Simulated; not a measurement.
# Molecular dynamics of SiH14C20

Input:

```yaml
accuracy: low
crystal:
  lattice:
    - [5.048742, 0.0, 0.0]
    - [0.0, 5.048742, 0.0]
    - [0.0, 0.0, 18.135561]
  atoms:
    - { symbol: H, position: [0.4277868, 0.0, 0.0551403] }
    - { symbol: H, position: [0.0722132, 0.0, 0.0551403] }
    - { symbol: H, position: [0.9277868, 0.0, 0.0551403] }
    - { symbol: H, position: [0.5722132, 0.0, 0.0551403] }
    - { symbol: H, position: [0.4277868, 0.5, 0.0551403] }
    - { symbol: H, position: [0.0722132, 0.5, 0.0551403] }
    - { symbol: H, position: [0.9277868, 0.5, 0.0551403] }
    - { symbol: H, position: [0.5722132, 0.5, 0.0551403] }
    - { symbol: C, position: [0.25, 0.0, 0.0901378] }
    - { symbol: C, position: [0.75, 0.0, 0.0901378] }
    - { symbol: C, position: [0.25, 0.5, 0.0901378] }
    - { symbol: C, position: [0.75, 0.5, 0.0901378] }
    - { symbol: C, position: [0.25, 0.25, 0.1393505] }
    - { symbol: C, position: [0.75, 0.25, 0.1393505] }
    - { symbol: C, position: [0.25, 0.75, 0.1393505] }
    - { symbol: C, position: [0.75, 0.75, 0.1393505] }
    - { symbol: C, position: [0.0, 0.25, 0.1885632] }
    - { symbol: C, position: [0.5, 0.25, 0.1885632] }
    - { symbol: C, position: [0.0, 0.75, 0.1885632] }
    - { symbol: C, position: [0.5, 0.75, 0.1885632] }
    - { symbol: C, position: [0.0, 0.0, 0.2377759] }
    - { symbol: C, position: [0.5, 0.0, 0.2377759] }
    - { symbol: C, position: [0.0, 0.5, 0.2377759] }
    - { symbol: C, position: [0.5, 0.5, 0.2377759] }
    - { symbol: C, position: [0.25, 0.0969069, 0.2814746] }
    - { symbol: C, position: [0.75, 0.0969069, 0.2814746] }
    - { symbol: C, position: [0.25, 0.4030931, 0.2814746] }
    - { symbol: C, position: [0.75, 0.4030931, 0.2814746] }
    - { symbol: H, position: [0.75, 0.0208818, 0.3383166] }
    - { symbol: H, position: [0.25, 0.4791182, 0.3383166] }
    - { symbol: H, position: [0.75, 0.4791182, 0.3383166] }
    - { symbol: Si, position: [0.7534807, 0.0036417, 0.5280458] }
    - { symbol: H, position: [1.0326735, -0.0857106, 0.5402869] }
    - { symbol: H, position: [0.6912634, 0.2900987, 0.5402869] }
    - { symbol: H, position: [0.5365053, -0.1934632, 0.5402869] }
basis:
  ecutwfc: 420.0
kpoints:
  mp_grid: { grid: [2, 2, 1] }
hamiltonian:
  xc: pbesol
  pseudopotentials: { kind: paw, paw: { folder: soft_1 } }
scf:
  occupations: { method: fermi_dirac, width: 0.05 }
  lower_state_search: "off"
  max_iter: 61
md:
  timestep: 4.5
  n_steps: 190
  ensemble: nve
  initial_velocities: zero
  seed: 532593
  initial_site_velocities:
    - { site: 31, velocity: [0.0, 0.0, -0.007876] }
    - { site: 32, velocity: [0.0, 0.0, -0.007876] }
    - { site: 33, velocity: [0.0, 0.0, -0.007876] }
    - { site: 34, velocity: [0.0, 0.0, -0.007876] }
  constraints: [{ sites: [0, 1, 2, 3, 4, 5, 6, 7, 8, 9, 10, 11, 12, 13, 14, 15] }]
```

Run as:

```bash
$ dft run input.yaml --threads 1 --pin off --max-ram 3072MiB --backend cpu --events-out ev --progress --plain --runs-dir out
```

It starts from an unrelaxed structure (largest force component 8.93 eV/Å).

Output, in part (step lines):

```
md step     0: t =     0.00 fs  T =    40.7 K  F+E_penalty+E_count = -5755.17490804 eV  E_kin = 0.100001 eV  conserved = -5755.07490662 eV  (20 SCF iters)
md step     1: t =     4.50 fs  T =   298.9 K  F+E_penalty+E_count = -5755.96519723 eV  E_kin = 0.734070 eV  conserved = -5755.23112754 eV  (12 SCF iters)
md step     2: t =     9.00 fs  T =   442.9 K  F+E_penalty+E_count = -5756.33136766 eV  E_kin = 1.087719 eV  conserved = -5755.24364823 eV  (12 SCF iters)
md step     3: t =    13.50 fs  T =   233.0 K  F+E_penalty+E_count = -5755.17930789 eV  E_kin = 0.572226 eV  conserved = -5754.60708164 eV  (13 SCF iters)
md step     4: t =    18.00 fs  T =  6550.8 K  F+E_penalty+E_count = -5750.62183939 eV  E_kin = 16.088459 eV  conserved = -5734.53338008 eV  (14 SCF iters)
md step     5: t =    22.50 fs  T = 49625.8 K  F+E_penalty+E_count = -5742.90150358 eV  E_kin = 121.878100 eV  conserved = -5621.02340377 eV  (17 SCF iters)
md step     6: t =    27.00 fs  T = 87770.4 K  F+E_penalty+E_count = -5735.75659373 eV  E_kin = 215.558746 eV  conserved = -5520.19784803 eV  (21 SCF iters)
md step     7: t =    31.50 fs  T = 73007.0 K  F+E_penalty+E_count = -5731.14246881 eV  E_kin = 179.300785 eV  conserved = -5551.84168425 eV  (23 SCF iters)
md step     8: t =    36.00 fs  T = 79231.2 K  F+E_penalty+E_count = -5730.98469483 eV  E_kin = 194.586957 eV  conserved = -5536.39773734 eV  (23 SCF iters)
md step     9: t =    40.50 fs  T = 123676.4 K  F+E_penalty+E_count = -5734.89930262 eV  E_kin = 303.741823 eV  conserved = -5431.15747996 eV  (16 SCF iters)
md step    10: t =    45.00 fs  T = 132639.2 K  F+E_penalty+E_count = -5683.00440353 eV  E_kin = 325.753850 eV  conserved = -5357.25055364 eV  (16 SCF iters)
md step    11: t =    49.50 fs  T = 294923.2 K  F+E_penalty+E_count = -5699.21011650 eV  E_kin = 724.313602 eV  conserved = -4974.89651474 eV  (15 SCF iters)
md step    12: t =    54.00 fs  T = 9677102.2 K  F+E_penalty+E_count = -5540.73557143 eV  E_kin = 23766.382124 eV  conserved = 18225.64655250 eV  (15 SCF iters)
md step    13: t =    58.50 fs  T = 38288925.0 K  F+E_penalty+E_count = -5665.05525470 eV  E_kin = 94035.301631 eV  conserved = 88370.24637630 eV  (34 SCF iters)
md step    14: t =    63.00 fs  T = 38446871.4 K  F+E_penalty+E_count = -5719.96599708 eV  E_kin = 94423.208481 eV  conserved = 88703.24248424 eV  (20 SCF iters)
md step    15: t =    67.50 fs  T = 38579056.5 K  F+E_penalty+E_count = -5725.59689231 eV  E_kin = 94747.847173 eV  conserved = 89022.25028059 eV  (14 SCF iters)
md step    16: t =    72.00 fs  T = 38545834.6 K  F+E_penalty+E_count = -5723.70440659 eV  E_kin = 94666.256158 eV  conserved = 88942.55175152 eV  (14 SCF iters)
md step    17: t =    76.50 fs  T = 38718818.0 K  F+E_penalty+E_count = -5710.58154487 eV  E_kin = 95091.093203 eV  conserved = 89380.51165838 eV  (21 SCF iters)
md step    18: t =    81.00 fs  T = 38653377.4 K  F+E_penalty+E_count = -5695.55199638 eV  E_kin = 94930.374824 eV  conserved = 89234.82282750 eV  (24 SCF iters)
md step    19: t =    85.50 fs  T = 38404767.0 K  F+E_penalty+E_count = -5604.38954205 eV  E_kin = 94319.802653 eV  conserved = 88715.41311110 eV  (20 SCF iters)
md step    20: t =    90.00 fs  T = 45910702.6 K  F+E_penalty+E_count = -5506.33415348 eV  E_kin = 112753.929987 eV  conserved = 107247.59583333 eV  (20 SCF iters)
md step    21: t =    94.50 fs  T = 69444843.8 K  F+E_penalty+E_count = -5678.51156505 eV  E_kin = 170552.368320 eV  conserved = 164873.85675509 eV  (36 SCF iters)
md step    22: t =    99.00 fs  T = 69415484.2 K  F+E_penalty+E_count = -5662.27608716 eV  E_kin = 170480.262834 eV  conserved = 164817.98674675 eV  (15 SCF iters)
md step    23: t =   103.50 fs  T = 69396260.1 K  F+E_penalty+E_count = -5693.97766993 eV  E_kin = 170433.049575 eV  conserved = 164739.07190521 eV  (33 SCF iters)
md step    24: t =   108.00 fs  T = 69359418.4 K  F+E_penalty+E_count = -5600.62410102 eV  E_kin = 170342.568629 eV  conserved = 164741.94452775 eV  (21 SCF iters)
md step    25: t =   112.50 fs  T = 71384319.3 K  F+E_penalty+E_count = -5397.24164695 eV  E_kin = 175315.603678 eV  conserved = 169918.36203152 eV  (24 SCF iters)
md step    26: t =   117.00 fs  T = 76669293.0 K  F+E_penalty+E_count = -5664.98745784 eV  E_kin = 188295.181955 eV  conserved = 182630.19449751 eV  (15 SCF iters)
md step    27: t =   121.50 fs  T = 76648657.4 K  F+E_penalty+E_count = -5651.67322113 eV  E_kin = 188244.502053 eV  conserved = 182592.82883160 eV  (16 SCF iters)
md step    28: t =   126.00 fs  T = 76510438.6 K  F+E_penalty+E_count = -5635.79540826 eV  E_kin = 187905.045065 eV  conserved = 182269.24965666 eV  (18 SCF iters)
md step    29: t =   130.50 fs  T = 77034267.6 K  F+E_penalty+E_count = -5667.33817788 eV  E_kin = 189191.537706 eV  conserved = 183524.19952857 eV  (18 SCF iters)
md step    30: t =   135.00 fs  T = 78295694.5 K  F+E_penalty+E_count = -5538.55287644 eV  E_kin = 192289.526303 eV  conserved = 186750.97342653 eV  (20 SCF iters)
md step    31: t =   139.50 fs  T = 81659946.5 K  F+E_penalty+E_count = -5628.44230166 eV  E_kin = 200551.927372 eV  conserved = 194923.48506990 eV  (17 SCF iters)
md step    32: t =   144.00 fs  T = 83055434.4 K  F+E_penalty+E_count = -5443.00093868 eV  E_kin = 203979.161969 eV  conserved = 198536.16103005 eV  (17 SCF iters)
md step    33: t =   148.50 fs  T = 84361093.1 K  F+E_penalty+E_count = -5557.40825892 eV  E_kin = 207185.781373 eV  conserved = 201628.37311420 eV  (19 SCF iters)
```

The calculation hadn't finished when its time ran out. The conserved energy changed by up to 5.9e+06 meV per atom, so the integration failed: the time step of 4.5 fs is too long for the fastest motions that this run met, and the later frames carry no physical meaning.

Mean squared displacements from the first frame to the last: H 1505792.36 Å², C 1417.47 Å², Si 5960.06 Å².

Last frame:

```xyz
35
Lattice="5.0487 0.0000 0.0000 0.0000 5.0487 0.0000 0.0000 0.0000 18.1356" Properties=species:S:1:pos:R:3
H 2.160 0.000 1.000
H 0.365 0.000 1.000
H 4.684 0.000 1.000
H 2.889 0.000 1.000
H 2.160 2.524 1.000
H 0.365 2.524 1.000
H 4.684 2.524 1.000
H 2.889 2.524 1.000
C 1.262 0.000 1.635
C 3.787 0.000 1.635
C 1.262 2.524 1.635
C 3.787 2.524 1.635
C 1.262 1.262 2.527
C 3.787 1.262 2.527
C 1.262 3.787 2.527
C 3.787 3.787 2.527
C 10.555 -2.131 40.036
C -47.723 14.756 -137.356
C 1.333 8.488 6.224
C 1.134 6.449 1.769
C -1.498 2.665 12.930
C -0.190 -0.808 14.713
C -5.906 -4.232 43.118
C 5.560 3.815 5.925
C -11.124 1.660 8.141
C 20.989 -9.436 14.205
C -2.455 1.956 9.893
C 45.929 -4.685 0.794
H -123.047 5.219 -90.799
H 128.323 -116.425 -32.990
H -23.927 -190.940 3998.313
Si 8.875 -17.408 84.614
H 71.718 -2.463 10.424
H 1321.159 1811.854 26.028
H -34.544 -158.954 67.686
```

Run time: 88 min on 1 thread of Arm Neoverse N1, with other jobs on the host, peak memory 0.7 GiB.
